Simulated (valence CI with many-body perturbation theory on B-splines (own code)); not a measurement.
E1 line list for Ts¹⁰⁴⁺

Level of theory: valence CI with perturbative core correlation (CI+MBPT): three valence electrons over a frozen Dirac-Fock core [Ne], a basis of 11 s, 11 p, 9 d, 7 f, 5 g, 2 h, 1 i functions for each j, with the one-electron correlation potential Σ1, the two-electron term Σ2, the three-electron term Σ3, Breit, model QED; selected CI, second order for the rest (own B-spline code, finite nucleus).

The last digits are not significant, and no measured levels were compared; by estimate large intervals hold to a few tenths of a per cent, small ones and those within an open d or f shell to about a per cent. The start configuration was taken from a lighter ion of the sequence.

Lines 51 to 100 of 264 in falling wavelength, among levels below 731.81 Ry, chosen from the strongest by gf and those to the six lowest levels. Wavelengths and rates use the calculated energies. Electric multipoles are in the length gauge, E1 and E2 with the static RPA response of the core. Weak lines are less certain than strong ones. Lines between different terms over intervals too small for the method are left out, as are lines whose strength nearly cancels. The highest levels of a list are the least certain.

Levels are named by their leading jj configuration (3d3/2^4 stands for four electrons in 3d with j = 3/2), which in mixed levels can hold well under half, so a name can repeat and another be missing. Letters in brackets count levels of one name in rising energy.

```tsv
λ vac (nm)	Upper	Lower	A (s⁻¹)	S (a.u.)
1.185	(3p1/2 3p3/2 3d5/2) J=3/2 [a]	(3p1/2 3p3/2^2) J=3/2	2.23e+12	7.31e-03
1.180	(3s 3d3/2 3d5/2) J=1/2	(3s 3p3/2 3d3/2) J=1/2 [b]	3.52e+12	5.71e-03
1.179	(3s 3d3/2 3d5/2) J=5/2 [b]	(3s 3p3/2 3d3/2) J=3/2 [b]	2.21e+12	1.07e-02
1.173	(3p1/2 3d3/2 3d5/2) J=5/2	(3p1/2 3p3/2 3d3/2) J=3/2 [a]	2.21e+12	1.06e-02
1.172	(3s 3d3/2 3d5/2) J=5/2 [a]	(3s 3p3/2 3d3/2) J=5/2 [a]	5.04e+11	2.40e-03
1.171	(3s 3p3/2 3d5/2) J=1/2	(3s 3p3/2^2) J=1/2	4.40e+12	6.98e-03
1.168	(3p1/2 3d3/2 3d5/2) J=9/2	(3p1/2 3p3/2 3d3/2) J=7/2	3.83e+12	3.01e-02
1.167	(3p1/2 3p3/2 3d5/2) J=1/2	(3p1/2 3p3/2^2) J=1/2	3.59e+12	5.63e-03
1.167	(3p1/2 3d3/2 3d5/2) J=3/2	(3p1/2 3p3/2 3d3/2) J=1/2 [a]	1.43e+12	4.49e-03
1.165	(3s 3p3/2 3d5/2) J=5/2 [a]	(3s 3p3/2^2) J=5/2	3.16e+12	1.48e-02
1.164	(3s 3p1/2 3d5/2) J=5/2 [b]	(3s 3p1/2 3p3/2) J=3/2 [b]	2.78e+12	1.30e-02
1.164	(3p1/2 3p3/2 3d5/2) J=5/2 [a]	(3p1/2 3p3/2^2) J=5/2	2.32e+12	1.08e-02
1.163	(3s 3p3/2 3d5/2) J=3/2 [b]	(3s 3p3/2^2) J=3/2	7.17e+11	2.22e-03
1.162	(3s 3d3/2 3d5/2) J=7/2 [a]	(3s 3p3/2 3d3/2) J=5/2 [a]	4.43e+12	2.74e-02
1.161	(3p1/2 3d3/2 3d5/2) J=7/2	(3p1/2 3p3/2 3d3/2) J=5/2 [a]	2.81e+12	1.74e-02
1.161	(3s 3d3/2 3d5/2) J=3/2 [b]	(3s 3p3/2 3d3/2) J=3/2 [b]	2.09e+12	6.46e-03
1.159	(3s 3p1/2 3d5/2) J=3/2	(3s 3p1/2 3p3/2) J=3/2 [b]	7.92e+11	2.44e-03
1.159	(3p1/2 3d3/2 3d5/2) J=3/2	(3p1/2 3p3/2 3d3/2) J=3/2 [a]	2.40e+12	7.38e-03
1.159	(3s 3p3/2 3d5/2) J=5/2 [b]	(3s 3p3/2^2) J=3/2	6.82e+12	3.15e-02
1.159	(3p1/2 3d3/2 3d5/2) J=1/2	(3p1/2 3p3/2 3d3/2) J=1/2 [a]	3.54e+12	5.44e-03
1.157	(3p1/2 3p3/2 3d5/2) J=3/2 [b]	(3p1/2 3p3/2^2) J=1/2	2.75e+12	8.42e-03
1.157	(3p1/2^2 3d5/2) J=5/2	(3p1/2^2 3p3/2) J=3/2	2.62e+12	1.20e-02
1.156	(3s 3d3/2 3d5/2) J=5/2 [a]	(3s 3p3/2 3d3/2) J=3/2 [a]	3.53e+12	1.61e-02
1.155	(3p1/2 3d3/2 3d5/2) J=5/2	(3p1/2 3p3/2 3d3/2) J=5/2 [a]	1.57e+12	7.17e-03
1.154	(3s^2 3d5/2) J=5/2	(3s^2 3p3/2) J=3/2	4.43e+12	2.02e-02
1.153	(3p1/2 3p3/2 3d5/2) J=5/2 [b]	(3p1/2 3p3/2^2) J=3/2	6.13e+12	2.78e-02
1.153	(3s 3p1/2 3d5/2) J=7/2	(3s 3p1/2 3p3/2) J=5/2	3.92e+12	2.37e-02
1.151	(3s 3p3/2 3d5/2) J=7/2 [a]	(3s 3p3/2^2) J=5/2	5.29e+12	3.19e-02
1.150	(3s 3p3/2 3d5/2) J=3/2 [b]	(3s 3p3/2^2) J=1/2	3.47e+12	1.04e-02
1.148	(3s 3p1/2 3d5/2) J=5/2 [a]	(3s 3p1/2 3p3/2) J=3/2 [a]	4.16e+12	1.87e-02
1.145	(3s 3d3/2 3d5/2) J=3/2 [a]	(3s 3p3/2 3d3/2) J=1/2 [a]	2.78e+12	8.24e-03
1.144	(3p1/2 3p3/2 3d5/2) J=7/2 [b]	(3p1/2 3p3/2^2) J=5/2	5.25e+12	3.10e-02
1.141	(3s 3d3/2 3d5/2) J=3/2 [a]	(3s 3p3/2 3d3/2) J=3/2 [a]	1.03e+12	3.02e-03
1.132	(3s 3d3/2 3d5/2) J=9/2	(3s 3p3/2 3d3/2) J=7/2	4.04e+12	2.89e-02
1.131	(3s 3p1/2 3d5/2) J=5/2 [b]	(3s 3p1/2 3p3/2) J=5/2	7.31e+11	3.13e-03
1.127	(3s 3p1/2 3d5/2) J=3/2	(3s 3p1/2 3p3/2) J=5/2	7.55e+10	2.13e-04
1.124	(3p1/2^2 3d5/2) J=5/2	(3s 3p1/2 3d3/2) J=3/2 [a]	6.98e+11	2.94e-03
1.120	(3s 3d3/2 3d5/2) J=5/2 [b]	(3s 3p3/2 3d3/2) J=5/2 [a]	5.90e+11	2.46e-03
1.117	(3s 3d3/2 3d5/2) J=7/2 [b]	(3s 3p3/2 3d3/2) J=7/2	6.48e+11	3.57e-03
1.112	(3s 3p3/2 3d5/2) J=7/2 [b]	(3s 3p3/2^2) J=5/2	1.79e+12	9.73e-03
1.097	(3s 3p1/2 3d5/2) J=5/2 [b]	(3s 3p1/2 3p3/2) J=3/2 [a]	5.64e+09	2.21e-05
1.094	(3s 3p1/2 3d5/2) J=3/2	(3s 3p1/2 3p3/2) J=3/2 [a]	2.94e+11	7.58e-04
0.3451	(3s^2 3p3/2) J=3/2	(3s 3p1/2^2) J=1/2	2.36e+11	1.91e-05
0.2964	(3s 3p1/2 3p3/2) J=3/2 [a]	(3s^2 3p1/2) J=1/2	3.26e+12	1.67e-04
0.2962	(3s 3p3/2 3d3/2) J=5/2 [a]	(3s^2 3d3/2) J=3/2	1.91e+13	1.47e-03
0.2956	(3p1/2 3p3/2 3d5/2) J=7/2 [a]	(3s 3p1/2 3d5/2) J=5/2 [b]	1.42e+13	1.45e-03
0.2956	(3s 3p3/2 3d5/2) J=5/2 [a]	(3s^2 3d5/2) J=5/2	4.39e+13	3.36e-03
0.2949	(3s 3p3/2^2) J=5/2	(3s^2 3p3/2) J=3/2	8.30e+13	6.30e-03
0.2945	(3p1/2 3p3/2^2) J=3/2	(3s 3p1/2 3p3/2) J=1/2	1.39e+14	6.99e-03
0.2944	(3p1/2 3p3/2 3d5/2) J=3/2 [a]	(3s 3p1/2 3d5/2) J=3/2	1.04e+14	5.23e-03
```

Time and hardware: the calculation behind this took 1.8 min of wall time on one thread of Intel Xeon at 2.8 GHz (Skylake/Cascade Lake). The host was shared, so the time is rough.
